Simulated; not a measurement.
Species: La+. Configuration: [Xe] 5d2. Method: scalar-relativistic Kohn-Sham, OLYP, spin-unpolarised, spherical densities, point nucleus; computed with a radial shooting solver on a logarithmic mesh with Libxc functionals.

Normalised radial functions P(r) = r R(r), r in bohr:

```
   r/bohr * 5p, o 4f, + 6s (the largest magnitude, 0.921, reaches the edge; | marks zero, & curves that meet)
 0.004084                             &+
 0.005535                             &+
 0.007562                             o&
  0.01025                             o&
    0.014                             o+*
  0.01898                             o+ *
  0.02592                             o+  *
  0.03513                             &    *
  0.04762                           + o     *
  0.06505                           + o     *
  0.08816                           + |o *
   0.1204                           * + o
   0.1632                      *      | + o
   0.2212                     *       |  +    o
   0.3022                           * |+           o
   0.4096                          +  |       *           o
   0.5596                        +    |            *           o
   0.7584                             +    *                     o
    1.028                 *           |      +                 o
    1.404     *                       |      +           o
    1.903      *                     +|            o
      2.6               *  +          |      o
    3.523             +          *    |   o
    4.814               +            *|o
    6.524                     +       &
    8.841                          +  &
    12.08                             &
```

5p: eigenvalue -26.333 eV, 3 radial nodes at r = 0.109, 0.325, 0.828 bohr, <r> = 1.81 bohr, 90 % of the charge inside 2.63 bohr. 4f (empty): eigenvalue -8.297 eV, 0 radial nodes, <r> = 1.17 bohr, 90 % of the charge inside 2.05 bohr. 6s (empty): eigenvalue -7.236 eV, 5 radial nodes at r = 0.0309, 0.122, 0.321, 0.751, 1.86 bohr, <r> = 4.34 bohr, 90 % of the charge inside 6.35 bohr.

The run behind this took 0.15 s on one thread (processor not recorded).
